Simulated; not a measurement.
Reactions of C2H7NSSi (`[SiH3]C1NCS1`).

Calculated with an electronic-structure code (gas phase, PBE0-D4/def2-TZVP geometries, no zero-point term in ΔE). CCSD(T)/CBS adds triple-zeta CCSD(T) − MP2 to the extrapolated MP2 energy (def2 sets, frozen cores). This one scheme is used for every species, atoms too. DFT in def2-TZVPP. No spin–orbit coupling; open shells (•) take unrestricted orbitals. Spin–orbit coupling would lower the free atoms: a little for C, S, Si. def2 core potentials past Kr. For Br, Cd, Ga outer-core shells are correlated without core-valence functions, so the limit isn't a true one: a few kJ/mol of doubt a bond, and 10 to 20 or more in all where bonds break to atoms. Scalar relativity is left out up to krypton. Each species was taken in one conformer, which may not be the lowest.

```
                                                                    reaction  ωB97X-V (kJ/mol)  B2PLYP (kJ/mol)  MP2/CBS(def2) (kJ/mol)  PBE-D4 (kJ/mol)
                                        `[SiH3]C1NCS1` → `C1NCS1` + `[SiH2]`               232              217                     247              229
                                       `[SiH3]C1NCS1` + H₂ → `C1NCS1` + SiH₄               -37              -41                     -23              -29
                                `[SiH3]C1NCS1` → 2 C• + 7 H• + N• + S• + Si•              4178             4084                    4190             4235
                                     `[SiH3]C1NCS1` + H₂O → `OC1NCS1` + SiH₄                25               26                      48               24
                                              `[SiH3]C1NCS1` → `C=NCS[SiH3]`               -84             -101                     -87              -89
            `[SiH3]C1NCS1` + `[OH][Cd][Br]` → `[SiH3][O][Cd][Br]` + `C1NCS1`              -120             -124                    -115              -99
                 `[SiH3]C1NCS1` + `NN[SiH3]` → `NN([SiH3])[SiH3]` + `C1NCS1`               -65              -68                     -66              -57
                           `[SiH3]C1NCS1` + `C#CS` → `[SiH3]C#CS` + `C1NCS1`               -53              -59                     -53              -53
                 `[SiH3]C1NCS1` + `N=C(O)CO` → `OC/C(O)=N\[SiH3]` + `C1NCS1`               -63              -64                     -61              -57
`[SiH3]C1NCS1` + `[OH][Ga]([OH])[OH]` → `[OH][Ga]([OH])[O][SiH3]` + `C1NCS1`              -112             -116                    -108              -94
```

Question: Give the CCSD(T)/CBS values in the same order. (Best estimate.)

Answer: The calculation gave: 226, -30, 4142, 41, -91, -116, -65, -51, -58, -109 kJ/mol.

Largest T1 diagnostic: 0.014, for `[OH][Ga]([OH])[OH]`.

Wall times of runs on species here (2 to 13 atoms): PBE-D4/def2-TZVPP single point (18 runs), 0.1 to 7 s each on 2 to 4 threads, plus one NVIDIA H100 GPU for one of the runs; wB97X-V/def2-TZVPP single point (18 runs), 0.15 to 12 s each on 2 to 4 threads, plus one NVIDIA H100 GPU for one of the runs; PBE0-D4/def2-TZVP relaxation (18 runs), 0.15 to 90 s each on 2 to 4 threads, plus one NVIDIA H100 GPU for 2 of the runs; PBE0-D4/def2-TZVP vibrational analysis (15 runs), 0.15 s to 3.5 min each on 2 to 4 threads. They ran on various AMD EPYC, Arm Neoverse and Intel Xeon processors (where recorded). Some hosts and some GPUs were shared with other jobs. The program was a development build.
